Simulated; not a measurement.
The gradient vanishes at this geometry of FH3Si3 (point group C1).

```xyz
7

Si     0.6360    -1.0287     0.9267
Si    -0.7620     0.2932    -0.1671
F     -1.0953     1.8549     0.1114
Si     1.8095    -0.0623    -0.7426
H      0.9778    -1.0343     2.3798
H     -1.8902    -0.1840    -1.0185
H      0.3242     0.1613    -1.4896
```
Charge 0, spin multiplicity 1.

### Question
Is this stationary point a minimum or a saddle point for PBE/def2-TZVP, restricted? Give the evidence from the Hessian.

### Answer
Minimum. Vibrational wavenumbers (cm⁻¹): 116, 197, 228, 374, 437, 465 (the lowest ones). Another start of this set ends 4.20 kcal/mol lower at this level (F[SiH]1[SiH]=[SiH]1; Cs).
